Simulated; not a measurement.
Reaction (redistribution): `O[Si]([SiH3])(Cl)Cl` + `CO[SiH](N)N` → `CO[Si](O)([SiH3])Cl` + `N[SiH](N)Cl`

Computed with an electronic-structure code on PBE0-D4/def2-TZVP structures; ΔE is electronic, products minus reactants. CCSD(T)/CBS is the MP2 limit (def2-TZVPP, def2-QZVPP) plus CCSD(T) − MP2 in def2-TZVPP, frozen cores. Functionals use def2-TZVPP. Each species was taken in one conformer, which may not be the lowest.

`O[Si]([SiH3])(Cl)Cl`:

Cartesian coordinates in Å:
```
O 1.049 -1.343 0.928
Si -0.076 -0.810 -0.120
Si -0.140 1.517 -0.048
Cl 0.361 -1.467 -2.018
Cl -1.912 -1.602 0.355
H 1.194 -2.288 1.018
H -1.170 1.979 -1.012
H 1.190 2.057 -0.429
H -0.496 1.956 1.325
```

`CO[SiH](N)N`:

```xyz
13

C     1.562    0.834    0.761
O     0.534   -0.014    1.209
Si   -0.709   -0.526    0.264
N    -0.016   -1.416   -1.025
N    -1.688    0.649   -0.491
H     2.063    0.435   -0.127
H     1.177    1.832    0.519
H     2.298    0.936    1.561
H    -1.573   -1.241    1.234
H     0.731   -2.066   -0.844
H    -0.595   -1.725   -1.789
H    -1.368    1.176   -1.286
H    -2.416    1.126    0.013
```

`CO[Si](O)([SiH3])Cl`:

```xyz
13

C     0.328    2.004    0.635
O     0.552    1.131   -0.451
Si    0.586   -0.497   -0.394
O     1.161   -1.043   -1.814
Si   -1.486   -1.498   -0.009
Cl    1.855   -1.027    1.157
H     0.439    3.027    0.272
H     1.051    1.831    1.437
H    -0.683    1.885    1.039
H     1.997   -0.693   -2.131
H    -1.323   -2.967    0.139
H    -2.055   -0.944    1.249
H    -2.421   -1.209   -1.128
```

`N[SiH](N)Cl`:

```xyz
9

N    -1.177   -0.539   -0.654
Si    0.388   -0.342   -0.023
N     0.552    1.274    0.467
Cl    0.509   -1.782    1.463
H    -1.629   -1.437   -0.652
H    -1.526    0.073   -1.373
H     1.551   -0.618   -0.899
H     1.467    1.673    0.602
H    -0.135    1.699    1.068
```

| level | ΔE (kcal/mol) |
| --- | --- |
| PBE-D4 | -2.3 |
| PBE0-D4 | -2.5 |
| ωB97M-V | -2.4 |
| SCS-MP2/def2-QZVPP | -2.4 |

What does CCSD(T)/CBS give? (Best estimate.)

The program gave: -2.5 kcal/mol. The listed levels differ from it by 0.2, 0.0, 0.1, 0.1 kcal/mol.

Largest T1 diagnostic among the species: 0.012.

CCSD(T)/CBS has its own doubt, a few kJ/mol and more with outer-core shells, so smaller differences from it don't rank the levels.

Wall times of runs on species here (9 to 13 atoms): PBE-D4/def2-TZVPP single point (4 runs), 2.1 to 14 s each on 2 to 4 threads, plus one NVIDIA H100 GPU for 2 of the runs; B97M-V/def2-TZVPP single point (2 runs), 5.5 to 13 s each on 2 to 4 threads; PBE0-D4/def2-TZVP relaxation (4 runs), 23 to 76 s each on 2 to 4 threads, plus one NVIDIA H100 GPU for 2 of the runs; PBE0-D4/def2-TZVP vibrational analysis (2 runs), 1.8 to 2.4 min each on 2 to 4 threads. They ran on AMD EPYC 7R13 or Intel Xeon at 2.6 GHz (where recorded). Some hosts and some GPUs were shared, and the program was a development build.
